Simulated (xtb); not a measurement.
xtb input (GFN2-xTB):

```bash
xtb mol.xyz --gfn 2 --ohess tight --chrg 0 --uhf 1
```
mol.xyz:
```
8

C     -1.59018604     0.28270911    -0.29587839
C     -0.44023673    -0.26711302     0.18213445
C      0.90572392     0.09654089    -0.29646530
Cl     1.90237192     0.78021901     1.00611463
H     -2.52477840    -0.03036000     0.13147576
H     -0.52732227    -1.01546938     0.94156089
H      0.88880428     0.88194440    -1.11602432
H      1.46742523    -0.77281234    -0.70363622
```

Output:

```
           -------------------------------------------------
          |                Calculation Setup                |
           -------------------------------------------------

           -------------------------------------------------
          |                 G F N 2 - x T B                 |
           -------------------------------------------------

        Reference                      10.1021/acs.jctc.8b01176
      * Hamiltonian:
        H0-scaling (s, p, d)           1.850000    2.230000    2.230000
        zeta-weighting                 0.500000
      * Dispersion:
        s8                             2.700000
        a1                             0.520000
        a2                             5.000000
        s9                             5.000000
      * Repulsion:
        kExp                           1.500000    1.000000
        rExp                           1.000000
      * Coulomb:
        alpha                          2.000000
        third order                    shell-resolved
        anisotropic                    true
        a3                             3.000000
        a5                             4.000000
        cn-shift                       1.200000
        cn-exp                         4.000000
        max-rad                        5.000000

          ...................................................
          :                      SETUP                      :
          :.................................................:
          :  # basis functions                  26          :
          :  # atomic orbitals                  25          :
          :  # shells                           13          :
          :  # electrons                        23          :
          :  max. iterations                   250          :
          :  Hamiltonian                  GFN2-xTB          :
          :  restarted?                      false          :
          :  GBSA solvation                  false          :
          :  PC potential                    false          :
          :  electronic temp.          300.0000000     K    :
          :  accuracy                    1.0000000          :
          :  -> integral cutoff          0.2500000E+02      :
          :  -> integral neglect         0.1000000E-07      :
          :  -> SCF convergence          0.1000000E-05 Eh   :
          :  -> wf. convergence          0.1000000E-03 e    :
          :  Broyden damping             0.4000000          :
          :  net charge                          0          :
          :  unpaired electrons                  1          :
          ...................................................

 iter      E             dE          RMSdq      gap      omega  full diag
   1    -12.9679368 -0.129679E+02  0.510E+00    3.26       0.0  T
   2    -12.9872499 -0.193131E-01  0.297E+00    3.22       1.0  T
   3    -12.9860484  0.120147E-02  0.104E+00    3.33       1.0  T
   4    -12.9860017  0.467827E-04  0.626E-01    3.17       1.0  T
   5    -12.9887242 -0.272256E-02  0.146E-01    3.28       1.0  T
   6    -12.9887945 -0.703131E-04  0.924E-02    3.26       1.0  T
[...]
   center of mass at/Å    :        0.6998678       0.3688110       0.4099594
  moments of inertia/u·Å² :        0.2232026E+02   0.1695909E+03   0.1778145E+03
rotational constants/cm⁻¹ :        0.7552614E+00   0.9940174E-01   0.9480458E-01

 * 5 selected distances

     #   Z          #   Z                                           value/Å
     1   6 C        2   6 C                                       1.2916683
     3   6 C        4  17 Cl                                      1.7963966 (max)
     2   6 C        6   1 H                                       1.0973863
     3   6 C        7   1 H                                       1.0884915 (min)
     3   6 C        8   1 H                                       1.0901568

 * 3 distinct bonds (by element types)

   Z      Z             #   av. dist./Å        max./Å        min./Å
   1 H    6 C           3     1.0920115     1.0973863     1.0884915
Molecule has no symmetry elements
It seems to be the C1 point group
   6 C    6 C           1     1.2916683     1.2916683     1.2916683
   6 C   17 Cl          1     1.7963966     1.7963966     1.7963966

           -------------------------------------------------
          |               Frequency Printout                |
           -------------------------------------------------
 projected vibrational frequencies (cm⁻¹)
eigval :       -0.00    -0.00    -0.00    -0.00     0.00     0.00
eigval :       85.57   284.93   370.29   628.49   665.71   724.27
eigval :      767.09   907.09  1040.87  1107.26  1193.17  1224.74
eigval :     1419.34  1726.49  2811.35  2971.77  2999.98  3218.57
 reduced masses (amu)
   1: 12.70   2: 32.88   3: 17.06   4: 17.74   5: 20.71   6: 16.07   7: 13.14   8: 14.14
   9:  9.62  10: 10.69  11:  4.61  12:  4.96  13:  8.72  14:  5.61  15:  9.59  16:  2.48
  17:  2.57  18:  2.54  19:  2.03  20: 11.45  21:  1.71  22:  1.71  23:  1.80  24:  2.02
 IR intensities (km·mol⁻¹)
   1:  1.28   2:  0.93   3:  0.42   4:  0.21   5:  0.43   6:  0.12   7:  1.63   8:  5.46
   9: 10.69  10: 28.39  11: 23.37  12:  4.43  13:  7.41  14:  2.93  15:  1.16  16:  5.89
  17:  2.55  18: 17.21  19:  1.24  20:  2.57  21:  7.40  22:  3.47  23:  3.19  24:  6.69
 Raman intensities (Ä⁴*amu⁻¹)
   1:  0.00   2:  0.00   3:  0.00   4:  0.00   5:  0.00   6:  0.00   7:  0.00   8:  0.00
   9:  0.00  10:  0.00  11:  0.00  12:  0.00  13:  0.00  14:  0.00  15:  0.00  16:  0.00
  17:  0.00  18:  0.00  19:  0.00  20:  0.00  21:  0.00  22:  0.00  23:  0.00  24:  0.00
 output can be read by thermo (or use thermo option).
 writing <g98.out> molden fake output.
 recommended (thermochemical) frequency scaling factor: 1.0
           -------------------------------------------------
          |             Thermodynamic Functions             |
           -------------------------------------------------

c1  symmetry found (for desy threshold:  0.10E+00) used in thermo

          ...................................................
          :                      SETUP                      :
          :.................................................:
          :  # frequencies                          18      :
          :  # imaginary freq.                       0      :
          :  linear?                             false      :
          :  only rotor calc.                    false      :
          :  symmetry                               c1      :
          :  rotational number                       1      :
          :  scaling factor                  1.0000000      :
          :  rotor cutoff                   50.0000000 cm⁻¹ :
          :  imag. cutoff                  -20.0000000 cm⁻¹ :
          :.................................................:

    mode    ω/cm⁻¹     T·S(HO)/kcal·mol⁻¹    T·S(FR)/kcal·mol⁻¹   T·S(vib)
   ------------------------------------------------------------------------
       1     85.57    -1.12069 ( 89.56%)    -0.89689 ( 10.44%)    -1.09733
       2    284.93    -0.44839 ( 99.91%)    -0.54089 (  0.09%)    -0.44848
   ------------------------------------------------------------------------

   temp. (K)  partition function   enthalpy   heat capacity  entropy
                                   cal/mol     cal/K/mol   cal/K/mol   J/K/mol
 298.15  VIB   5.68                 1352.115     10.082      7.907
         ROT  0.627E+05              888.752      2.981     24.932
         INT  0.356E+06             2240.867     13.063     32.839
         TR   0.635E+27             1481.254      4.968     38.863
         TOT                        3722.1210    18.0308    71.7021   300.0015

       T/K    H(0)-H(T)+PV         H(T)/Eh          T*S/Eh         G(T)/Eh
   ------------------------------------------------------------------------
    298.15    0.593158E-02    0.609424E-01    0.340680E-01    0.268745E-01
   ------------------------------------------------------------------------

         :::::::::::::::::::::::::::::::::::::::::::::::::::::
         ::                  THERMODYNAMIC                  ::
         :::::::::::::::::::::::::::::::::::::::::::::::::::::
Note: The following floating-point exceptions are signalling: IEEE_UNDERFLOW_FLAG IEEE_DENORMAL
normal termination of xtb
         :: total free energy         -12.845060264923 Eh   ::
         ::.................................................::
         :: total energy              -12.871934731341 Eh   ::
         :: zero point energy           0.055010864180 Eh   ::
         :: G(RRHO) w/o ZPVE           -0.028136397762 Eh   ::
         :: G(RRHO) contrib.            0.026874466417 Eh   ::
         :::::::::::::::::::::::::::::::::::::::::::::::::::::

optimized geometry written to: xtbopt.xyz

           -------------------------------------------------
          | TOTAL ENERGY              -12.871934731341 Eh   |
          | TOTAL ENTHALPY            -12.810992289815 Eh   |
          | TOTAL FREE ENERGY         -12.845060264923 Eh   |
          | GRADIENT NORM               0.000284878264 Eh/α |
          | HOMO-LUMO GAP               3.171933894624 eV   |
           -------------------------------------------------

------------------------------------------------------------------------
------------------------------------------------------------------------
 total:
 SCF:
 ANC optimizer:
 analytical hessian:
```
